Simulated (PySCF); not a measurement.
Np⁸⁰⁺: ionisation energy

Np⁸⁰⁺ [Ne] 3s2 3p1 (2P) → Np⁸¹⁺ [Ne] 3s2 (1S), as a difference of total energies. Calculation: PySCF 2.14, in an uncontracted even-tempered set (16 s from 28 bohr⁻², ratio 2.5; 13 p from 37 bohr⁻², ratio 2.5; 4 d from 140 bohr⁻², ratio 2.7; 4 f from 210 bohr⁻², ratio 2.7); the spin-free X2C one-electron Hamiltonian (Gaussian nucleus). Correlated levels: outer shells: 1s2 frozen; virtual orbitals above 40 to 60 times the deepest correlated orbital energy dropped. The calculations carry no spin-orbit coupling.

```csv
method,ionisation energy (eV)
UHF,11143.3
LDA,11144.1
PBE,11147.1
PBE0,11146.5
r2SCAN,11146.5
M06,11144.7
B3LYP,11147.9
MP2 (outer shells),11144.1
SCS-MP2 (outer shells),11144.0
```

A first-order spin-orbit estimate (lowest level to lowest level, LS coupling) adds 654.6 eV.

Breit and QED terms and the two-electron picture change are absent.

First order in ζ underestimates the shift of j = l − 1/2 levels at high Z.

For comparison: 11930 ± 150 eV (theoretical estimate listed by NIST; NIST Atomic Spectra Database, ionization energies).
